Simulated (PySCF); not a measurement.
# What settings do to a single point of [RaF3]−

The sound run of [RaF3]− (singlet) uses PySCF 2.14.0, RKS TPSS, Ra CRENBL with ECP78, F def2-SVP; non-relativistic Hamiltonian with scalar-relativistic core potentials where named; density fitting; no spin-orbit coupling, grid (50, 194), threshold 1e-8 Eh and 55 cycles, at the relaxed geometry:

```xyz
4

Ra    0.0000    0.0000   -0.2509
F     2.3521    0.0000    0.3126
F    -1.1760    2.0369    0.3126
F    -1.1760   -2.0369    0.3126
```

There Ra1 has a Mulliken charge of 0.73 e and the dipole about the centre of mass is 4.62 D. Each run below changes one thing and starts from free metal ions and neutral atoms unless it says otherwise; with 55 cycles, smearing, a level shift and second-order steps follow where DIIS fails, and their cycles count. Energy shifts count from the sound run.

| change | outcome | cycles | energy shift (eV) | largest force component (eV/Å) | charge on Ra1 (e) | dipole about the centre of mass (D) |
| --- | --- | --- | --- | --- | --- | --- |
| threshold 0.0001 | converged | 10 | 0.0000 | 0.02 | 0.73 | 4.62 |
| start from the bare core Hamiltonian, limit 94 cycles | converged | 13 | 0.0000 | 0.02 | 0.73 | 4.62 |
| all coordinates × 1.05 | converged | 12 | 0.19 | 0.92 | 0.75 | 4.97 |

Q: How does the run with this change end: F2 put 1.1 Å from Ra1, limit 59 cycles?

A: outcome converged, cycles 13, energy shift (eV) 70.72, largest force component (eV/Å) 275.52, charge on Ra1 (e) 0.64, dipole about the centre of mass (D) 4.21.

Unsound on purpose, so not properties of the compound: F2 put 1.1 Å from Ra1, limit 59 cycles.

Forces carry noise of the integration grid, about 0.01 to 0.03 eV/Å.

No frequency check is given that shows the relaxed geometry to be a minimum.

Timing: 6 timed runs behind this (inputs of 4 atoms) needed 2.4 to 39 s of wall time each (median 2.8 s), on 2 threads of Intel Xeon Platinum 8375C (Ice Lake). The hosts were shared, so the times are rough.
